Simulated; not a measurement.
Total energies of SiH(NMeEt)3 (C₉H₂₅N₃Si) from the program at PBE0-D4/def2-SVP, gas phase (1 Eh = 27.2114 eV = 2625.5 kJ/mol). The reference geometry is relaxed at PBE-D4/def2-SVP.

Cartesian coordinates in Å:
```
Si 0.049 0.183 -0.175
H 0.301 1.245 -1.218
N -0.111 0.971 1.377
C -1.079 0.579 2.381
C 0.814 2.035 1.746
C 0.174 3.426 1.840
H -0.593 0.189 3.310
H -1.746 1.418 2.690
H -1.729 -0.222 1.977
H 1.312 1.786 2.718
H 1.633 2.061 0.993
H 0.927 4.191 2.121
H -0.271 3.717 0.866
H -0.631 3.458 2.603
N 1.398 -0.929 -0.163
C 2.025 -1.429 1.042
C 1.925 -1.432 -1.425
C 3.316 -0.898 -1.791
H 1.930 -2.539 1.139
H 3.113 -1.190 1.099
H 1.543 -0.971 1.929
H 1.947 -2.551 -1.408
H 1.207 -1.164 -2.233
H 3.658 -1.313 -2.761
H 3.300 0.209 -1.872
H 4.075 -1.170 -1.028
N -1.423 -0.662 -0.590
C -1.591 -2.096 -0.477
C -2.590 0.097 -1.020
C -2.959 -0.090 -2.497
H -2.381 -2.372 0.266
H -1.872 -2.579 -1.443
H -0.639 -2.557 -0.146
H -3.469 -0.165 -0.378
H -2.394 1.175 -0.826
H -3.851 0.513 -2.762
H -2.120 0.223 -3.152
H -3.195 -1.149 -2.732
```

```csv
state,geometry,energy (Eh)
charge 0 singlet,reference,-810.62732
charge 1 doublet,reference,-810.35960
charge 1 doublet,relaxed at PBE-D4/def2-SVP,-810.36844
free Si atom (triplet),–,-289.15194
free H atom (doublet),–,-0.50029
free N atom (quartet),–,-54.47898
free C atom (triplet),–,-37.76066
```

Problem. Work out the vertical ionisation energy to the doublet.

Solution. E(charge 1 doublet) − E(charge 0 singlet) = -810.35960 − (-810.62732) = 0.26772 Eh = 7.29 eV. For comparison, −ε of the highest occupied level is 5.77 eV at this level, 1.52 eV less.

Problem. How much does the charge 1 doublet relax, and what is the adiabatic ionisation energy?

Solution. Relaxation: -810.35960 − (-810.36844) = 0.00884 Eh = 0.24 eV. Adiabatic ionisation energy: 0.25888 Eh = 7.04 eV, without zero-point energy. 

Problem. What is the binding energy per atom against free atoms?

Solution. Atoms: 1 × (-289.15194) + 25 × (-0.50029) + 3 × (-54.47898) + 9 × (-37.76066) = -804.94207 Eh. Binding: -804.94207 − (-810.62732) = 5.68525 Eh = 154.70 eV, or 4.07 eV for each of 38 atoms (no zero-point energy, no counterpoise term).

Run times: 3 timed runs behind this (PBE0-D4/def2-SVP single point; inputs of 38 atoms) took 26 s to 1.7 min of wall time each, on 4 threads of Arm Neoverse N1. Launch command: `dft run in.yaml --threads 4 --pin off --events-out ev --progress --plain --max-ram 6963MiB`. The hosts were shared, and the program was a development build.
